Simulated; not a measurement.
`O[SiH2][GaH][SiH3]` + `CN(C)[SiH3]` → `CN([SiH3])[SiH2]O` + `[CH3][GaH][SiH3]`  (redistribution)

Calculated with an electronic-structure code (gas phase, PBE0-D4/def2-TZVP geometries, no zero-point term in ΔE). CCSD(T)/CBS adds triple-zeta CCSD(T) − MP2 to the extrapolated MP2 energy (def2 sets, frozen cores). DFT in def2-TZVPP. B3LYP here is the variant with VWN-RPA as its local correlation; programs differ in this. For Ga outer-core shells are correlated without core-valence functions, which leaves a few kJ/mol of doubt a bond. Scalar relativity is left out up to krypton. Each species was taken in one conformer, which may not be the lowest.

```json
{"level": "r2SCAN", "ΔE (eV)": "-1.27"}
{"level": "B3LYP", "ΔE (eV)": "-1.22"}
{"level": "MP2/def2-TZVPP", "ΔE (eV)": "-1.46"}
{"level": "CCSD(T)/def2-TZVPP", "ΔE (eV)": "-1.35"}
```

Q: What does CCSD(T)/CBS give? (Best estimate.)

A: The calculation gave: -1.36 eV. The listed levels differ from it by 0.09, 0.14, -0.10, 0.01 eV.

Largest T1 diagnostic among the species: 0.013.

From PBE to PBE0 (25 % exact exchange), in def2-TZVPP and without D4, ΔE moves by −0.07 eV.

CCSD(T)/CBS has its own doubt, a few kJ/mol and more with outer-core shells, so smaller differences from it don't rank the levels.

Wall times of runs on species here: PBE0-D4/def2-TZVP vibrational analysis (2 runs), 97 s to 2.5 min each. They ran on 2 to 4 threads of Intel Xeon Platinum 8581C (where recorded). Some shared hosts; development build.
